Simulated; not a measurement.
Input (CCSD(T)/def2-TZVPPD):
A basis named .json is the Basis Set Exchange file of that set.

Input:
```yaml
crystal:
  periodic: [false, false, false]
  atoms:
    - {symbol: Pb, position_ang: [0.01300960, 0.01244349, 0.01318078]}
    - {symbol: H, position_ang: [1.00984036, -1.03472481, -1.05222880]}
    - {symbol: H, position_ang: [-1.01715676, 1.05515155, -1.02453197]}
    - {symbol: H, position_ang: [-1.05947085, -1.04079298, 0.99593670]}
basis:
  gaussian:
    orbitals: def2-TZVPPD.json
magnetization: {spin_polarized: true, initial_magnetization: 1}
correlation: {method: ccsd_t, electrons: outside_noble_gas}
```

Output:

```
Functional definition: HF
integrals: 0.21 GiB planned
809 factors; integrals over basis functions are off by at most 6.6e-4 eV
mean field: 0.25 GiB planned
mean field evaluation 1: about -5264.6863 eV, gradient 6.8e0 eV
mean field evaluation 2: about -5264.6864 eV, gradient 6.8e0 eV
mean field evaluation 4: about -5265.2292 eV, gradient 1.4e0 eV
mean field evaluation 8: about -5265.2486 eV, gradient 2.2e-3 eV
mean field evaluation 16: about -5265.2486 eV, gradient 2.8e-6 eV
mean field -5265.24862712 eV, -193.4943181330 hartree, gradient 2.8e-6 eV, S^2 0.758849; 0 other end points of the search recorded, 0 dependent functions left out
9 core orbitals not correlated
reference -5265.24862712 eV, -193.4943181330 hartree; 4, 3 occupied and 94, 95 virtual orbitals, 809 factors
second order -2.76200000 eV of doubles, -0.00000000 eV of singles
coupled cluster: 0.51 GiB planned
cycle   1  -3.21461965 eV  change   -4.5e-1 eV  update   5.9e-2
cycle   2  -3.42420157 eV  change   -2.1e-1 eV  update   2.4e-2
cycle   3  -3.43257639 eV  change   -8.4e-3 eV  update   6.3e-3
cycle   4  -3.43309470 eV  change   -5.2e-4 eV  update   2.2e-3
cycle   5  -3.43278385 eV  change    3.1e-4 eV  update   7.9e-4
cycle   6  -3.43268229 eV  change    1.0e-4 eV  update   2.5e-4
cycle   7  -3.43277499 eV  change   -9.3e-5 eV  update   9.8e-5
cycle   8  -3.43279941 eV  change   -2.4e-5 eV  update   3.2e-5
cycle   9  -3.43278817 eV  change    1.1e-5 eV  update   1.1e-5
cycle  10  -3.43279139 eV  change   -3.2e-6 eV  update   4.6e-6
perturbative correction -0.08489358 eV, -0.0031197814 hartree
Total energy: -5268.76631209 eV, -193.6235906713 hartree
```
